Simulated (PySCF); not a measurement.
Compound: (FGaNMe)3 ring, C3H9F3Ga3N3.
Bonds: Ga1–F2, Ga1–N3, Ga1–N11, N3–C4, N3–Ga5, Ga5–F6, Ga5–N7, N7–C8, N7–Ga9, Ga9–F10, Ga9–N11, N11–C12. Hydrogens: H13, H14, H15 on C4; H16, H17, H18 on C8; H19, H20, H21 on C12.

Computed by this run: PBE0-D3(BJ)/def2-SVP geometry optimisation, gas phase in PySCF; density fitting, grid level 1; the optimiser is geomeTRIC in internal coordinates, started from a GFN2-xTB structure with every atom displaced at random (about 0.03 Å).

Step 0: E = -172947.9356 eV
```
atom  x, y, z in Å  |  force x, y, z in eV/Å
Ga1     0.7561    1.4296   -0.5012   -2.206   1.300   0.256
F2      1.7093    2.9011   -0.2174   -0.172  -0.434  -0.122
N3      1.3754   -0.0239   -1.3856    2.230  -0.918   0.601
C4      2.9592    0.0202   -1.7312   -4.620  -1.092  -0.743
Ga5     0.8052   -1.5043   -0.3651   -0.676   0.440  -0.582
F6      1.9595   -2.7079    0.1801    0.117  -0.081  -0.113
N7     -0.9930   -1.7041    0.0924    0.795   2.363   0.527
C8     -1.3754   -2.8910    0.8073   -2.856   0.933   1.202
Ga9    -1.5293   -0.0019    0.8715    0.389  -0.505  -1.574
F10    -2.4415    0.0219    2.3645   -0.110  -0.084   0.078
N11    -1.1728    1.5980   -0.0577    2.137  -1.231   0.489
C12    -1.6362    2.8557    0.5251   -3.112  -0.853  -0.727
H13     2.8590   -0.1123   -2.8294    0.931   0.031   0.428
H14     3.2616    0.9918   -1.4518    1.104   1.244   0.296
H15     3.4142   -0.8089   -1.2098    0.709  -0.235   0.077
H16    -0.5570   -3.4915    1.0948    1.246  -1.178   0.404
H17    -2.0891   -3.4539    0.1780    0.204  -0.296   0.077
H18    -1.9805   -2.6430    1.7690    0.921  -0.421  -1.231
H19    -0.8581    3.5692    0.6358    0.912   1.066   0.236
H20    -2.1955    2.6991    1.4982    0.693   0.269  -0.638
H21    -2.4579    3.2719   -0.1972    1.363  -0.317   1.059
```

Q: Estimate the geometry and energy of step 1. (The exact step hangs on the optimiser's Hessian estimate; all steps are aligned on step 0, rigid shifts and turns removed.)

A: E = -172948.9912 eV, largest force 1.956 eV/Å
```
atom  x, y, z in Å  |  force x, y, z in eV/Å
Ga1     0.6615    1.4645   -0.5347   -0.511   0.456  -0.517
F2      1.6040    2.9343   -0.3232    0.061  -0.046  -0.028
N3      1.3605   -0.0196   -1.3485    1.568  -0.039   0.441
C4      2.8610    0.0242   -1.6773   -1.947  -0.034   0.190
Ga5     0.7731   -1.4885   -0.3933   -0.086  -0.177  -0.477
F6      1.9484   -2.7248    0.0317   -0.015  -0.051  -0.061
N7     -0.9807   -1.6562    0.1266    0.345   0.329   0.586
C8     -1.3950   -2.8632    0.8502   -0.332  -0.079   0.091
Ga9    -1.5079   -0.0130    0.8063   -0.476  -0.264  -0.480
F10    -2.4833   -0.0574    2.2633   -0.085   0.075   0.050
N11    -1.1308    1.5685   -0.0588    0.684  -0.290   0.597
C12    -1.6081    2.8267    0.5229   -0.394   0.027  -0.166
H13     2.9428   -0.1213   -2.7590    0.201  -0.050  -0.174
H14     3.2742    1.0060   -1.4206    0.197   0.012   0.063
H15     3.3886   -0.7808   -1.1557    0.232  -0.007   0.032
H16    -0.5537   -3.5124    1.1382    0.051  -0.020  -0.106
H17    -2.0934   -3.4558    0.2324    0.149  -0.029  -0.094
H18    -1.9531   -2.6432    1.7767    0.094   0.155  -0.020
H19    -0.8073    3.5703    0.6422    0.034   0.022   0.042
H20    -2.1136    2.6915    1.4923    0.138  -0.033   0.094
H21    -2.3739    3.2662   -0.1411    0.091   0.043  -0.065
```

The energy changes by -1.0556 eV. The first-order estimate −F·Δx gives -1.6540 eV and the mean of the old and new forces, exact on a quadratic surface, -1.0266 eV. The step makes an angle of 63° with the force vector and moves no atom by more than 0.153 Å.

Hardware: an Intel Xeon Platinum 8375C at 2.90 GHz with 2 threads, shared host with 128 logical CPUs at a one-minute load of 48.
